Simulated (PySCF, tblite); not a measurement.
Isomers of C5H7ClO, one GFN2-xTB conformer each. Single-point energies are computed at PBE0/pcSseg-1 (PySCF, gas phase, no added dispersion term), electronic only.

Question: Rank them by PBE0/pcSseg-1 energy, lowest first (kJ/mol).
A. `[CH2:1]=[CH:2][CH2:3][O:4][C:5](=[CH2:6])[Cl:7]` with C1–C2–C3–O4 137°, C2–C3–O4–C5 179°, C3–O4–C5–C6 173°
B. `[CH2:1]=[CH:2][CH2:3][CH2:4][C:5](=[O:6])[Cl:7]` with C1–C2–C3–C4 -121°, C2–C3–C4–C5 -178°, C3–C4–C5–O6 1° (4-pentenoyl chloride)

Answer: B (0.0), A (145.8).

As drawn, the lower has a C=O bond, which the higher lacks. GFN2-xTB itself gives, in the same order: 0.0, 79.8. Both levels put the same isomer lowest.

Question: Which frontier levels, dipoles and rotational constants go with these structures?

Answer: 
| SMILES | HOMO (eV, PBE0/pcSseg-1) | LUMO (eV) | dipole (D) | A, B, C (MHz) |
| --- | --- | --- | --- | --- |
| C=CCCC(=O)Cl | -7.86 | -1.02 | 2.80 | 6126, 864.2, 785.5 |
| C=CCOC(=C)Cl | -6.68 | -0.09 | 1.38 | 4789, 1094, 915.3 |

Question: What happens when harmonic zero-point energies from GFN2-xTB frequencies are added?

Answer: 
```json
{"SMILES": "C=CCCC(=O)Cl", "ZPE (kJ/mol)": "279.7", "electronic (kJ/mol)": "0.0", "with ZPE (kJ/mol)": "0.0"}
{"SMILES": "C=CCOC(=C)Cl", "ZPE (kJ/mol)": "275.3", "electronic (kJ/mol)": "145.8", "with ZPE (kJ/mol)": "141.4"}
```

The zero-point energies span 4.4 kJ/mol. The order is unchanged.

Wall time of the runs with 14 atoms in the input: PBE0/pcSseg-1 NMR shielding in PySCF (2 runs), 33 to 76 s each. They ran on one thread of AMD EPYC 7R43 or Intel Xeon at 2.5 GHz. The times give a sense of scale. The hosts were shared with other jobs.
